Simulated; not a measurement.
Gas-phase electronic energies from the program, PBE0-D4/def2-TZVP geometries. CCSD(T)/CBS adds triple-zeta CCSD(T) − MP2 to the extrapolated MP2 energy (def2 sets, frozen cores). This one scheme is used for every species. Open shells (•) are unrestricted, without spin–orbit coupling. For Ge outer-core shells are correlated without core-valence functions, which leaves a few kJ/mol of doubt a bond. Scalar relativity is left out up to krypton. Each species was taken in one conformer, which may not be the lowest.

`[CH3][Ge]([OH])([OH])[SiH3]` → `[CH3][Ge]([OH])[OH]`• + `[SiH3]`•  (homolysis of the Ge–Si bond)

```tsv
species	CCSD(T)/CBS(def2) energy (Eh)
`[CH3][Ge]([OH])([OH])[SiH3]`	-2558.47338
`[CH3][Ge]([OH])[OH]`•	-2267.54336
`[SiH3]`•	-290.80808
```

Q: Work out ΔE.

A: ΔE = (-2267.54336) + (-290.80808) − (-2558.47338) = 0.12194 Eh = +320.2 kJ/mol.

Largest T1 diagnostic among the species: 0.015.

The D4 term adds +14.1 kJ/mol with B3LYP and +8.1 kJ/mol with PBE0; it sums over pairs of atoms, weighted by their polarisabilities, and B3LYP, whose exchange is more repulsive, gets the larger term. From PBE to PBE0 (25 % exact exchange), in def2-TZVPP and without D4, ΔE moves by +9.8 kJ/mol. In def2-TZVPP, CCSD(T) changes the Hartree–Fock value by +83.4 kJ/mol (the triples alone add +5.4 kJ/mol) and MP2 changes it by +86.2 kJ/mol; breaking electron pairs costs correlation energy, which Hartree–Fock lacks.

B3LYP here is the variant with VWN-RPA as its local correlation; programs differ in this.

Wall-clock times of runs on species here (4 to 13 atoms): PBE0-D4/def2-TZVPP single point (3 runs), 0.6 to 4.1 s each on 2 to 4 threads, plus one NVIDIA H100 GPU for one of the runs; PBE0-D4/def2-TZVP vibrational analysis (2 runs), 19 s to 2 min each on 2 to 4 threads. They ran on AMD EPYC 7R13 or Arm Neoverse V1. The hosts and some GPUs were shared with other jobs. The program was a development build.
